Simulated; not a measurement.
Reactions of C2H6Cl2Ge (`[CH3][Ge]([CH3])([Cl])[Cl]`).

Gas-phase electronic energies from the program, PBE0-D4/def2-TZVP geometries. CCSD(T)/CBS adds triple-zeta CCSD(T) − MP2 to the extrapolated MP2 energy (def2 sets, frozen cores). This one scheme is used for every species. DFT in def2-TZVPP. B3LYP here is the variant with VWN-RPA as its local correlation; programs differ in this. def2 core potentials past Kr. For Ge, Se, Sn, W outer-core shells are correlated without core-valence functions, which leaves a few kJ/mol of doubt a bond. Scalar relativity is left out up to krypton. One conformer a species, not always the lowest.

| reaction | ωB97M-V (kJ/mol) | ωB97X-V (kJ/mol) | CCSD/CBS(def2) (kJ/mol) | B3LYP-D4 (kJ/mol) |
| --- | --- | --- | --- | --- |
| `[CH3][Ge]([CH3])([Cl])[Cl]` → `[Cl][Ge][Cl]` + ethane | 92 | 108 | 99 | 71 |
| `[CH3][Ge]([CH3])([Cl])[Cl]` + H₂ → `[CH3][GeH]([CH3])[Cl]` + HCl | 70 | 68 | 64 | 71 |
| `[CH3][Ge]([CH3])([Cl])[Cl]` + H₂S → `[CH3][Ge]([SH])([Cl])[Cl]` + CH₄ | -52 | -51 | -49 | -57 |
| `[CH3][Ge]([CH3])([Cl])[Cl]` + H₂Se → `[CH3][Ge]([CH3])([Cl])[SeH]` + HCl | 23 | 24 | 18 | 20 |
| `[CH3][Ge]([CH3])([Cl])[Cl]` + SiH₄ → `[CH3][Ge]([SiH3])([Cl])[Cl]` + CH₄ | -20 | -20 | -20 | -28 |
| `[CH3][Ge]([CH3])([Cl])[Cl]` + `[F][Sn][SH]` → `C[S][Sn][F]` + `[CH3][GeH]([Cl])[Cl]` | 62 | 60 | 62 | 57 |
| `[CH3][Ge]([CH3])([Cl])[Cl]` + `C[N]=[W]([OH])(=[N]C)[O]C` → `C[N]=[W](=[N]C)([O]C)[O]C` + `[CH3][GeH]([Cl])[Cl]` | 97 | 92 | 100 | 89 |
| `[CH3][Ge]([CH3])([Cl])[Cl]` + CH₄ → `[CH3][Ge]([CH3])([CH3])[Cl]` + HCl | 99 | 99 | 95 | 103 |
| `[CH3][Ge]([CH3])([Cl])[Cl]` + NH₃ → `[CH3][Ge]([NH2])([Cl])[Cl]` + CH₄ | -15 | -17 | -14 | -17 |
| `[CH3][Ge]([CH3])([Cl])[Cl]` + `[CH3][Ge]([NH2])([F])[Cl]` → `[CH3][Ge]([NH2])([Cl])[Cl]` + `[CH3][Ge]([CH3])([F])[Cl]` | 10 | 10 | 9 | 10 |

**Question.** Give the CCSD(T)/CBS values in the same order. (Best estimate.)

**Answer.** Computed: 101, 68, -51, 17, -21, 61, 100, 94, -14, 9 kJ/mol.

Largest T1 diagnostic: 0.018, for `C[N]=[W]([OH])(=[N]C)[O]C`.

Wall times of runs on species here (2 to 21 atoms): PBE0-D4/def2-TZVPP single point (23 runs), 0.05 to 19 s each on 2 to 4 threads, plus one NVIDIA H100 GPU for 4 of the runs; PBE0-D4/def2-TZVP vibrational analysis (19 runs), 0.15 s to 5 min each on 2 to 4 threads, plus one NVIDIA H100 GPU for 2 of the runs. They ran on various AMD EPYC, Arm Neoverse and Intel Xeon processors (where recorded). Some hosts and some GPUs were shared with other jobs. The program was a development build.
